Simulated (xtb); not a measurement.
C₃H₃N₂, doublet, at a GFN2-xTB geometry, atoms displaced at random by about 0.06 Å a coordinate; GFN2-xTB run with xtb.

A correct input:

Input for xtb:
```
$ xtb mol.xyz --gfn 2 --chrg 0 --uhf 1 --ohess --json

# file mol.xyz
8

C      0.65716931    -1.11273180     0.06419415
C      1.17946999     0.26286901     0.00931671
N      0.02208636     1.02601308     0.04460695
C     -1.05503135     0.22406397    -0.01844876
N     -0.71729736    -1.04061539    -0.02224863
H      2.21066326     0.56757654     0.01407143
H      0.05948330     2.19500296     0.01921522
H     -2.04960740     0.64281393     0.09381504
```

It converges to -13.67886 Eh.

Edit:
```diff
-$ xtb mol.xyz --gfn 2 --chrg 0 --uhf 1 --ohess --json
+$ xtb mol.xyz --gfn 3 --chrg 0 --uhf 1 --ohess --json
```

### Question
Predict the outcome of the edited job.

### Answer
--gfn 3 names no method. The program accepts it and gives the same energy as the correct input, -13.67886 Eh, so here the slip does no harm.

Edit:
```diff
-$ xtb mol.xyz --gfn 2 --chrg 0 --uhf 1 --ohess --json
+$ xtb mol.xyz --gfn 2 --chrg 0 --uhf 1 --hess --json
```

### Question
Predict the outcome of the edited job.

### Answer
--hess was run on a geometry that wasn't optimised. The run ends without an error, but with the wrong result: -13.65004 Eh against -13.67886 Eh for the correct input (18.08 kcal/mol). Signs: gap 3.62 eV in place of 3.40 eV; gradient norm 0.163 Eh/bohr in place of 0.001 Eh/bohr.

Edit:
```diff
-$ xtb mol.xyz --gfn 2 --chrg 0 --uhf 1 --ohess --json
+$ xtb mol.xyz --gfn 2 --chrg 0 --uhf 1 --ohess --gnf2 --json
```

### Question
What does the program do after this edit?

### Answer
An option is misspelt. The program ignores the option; the run is otherwise unchanged.
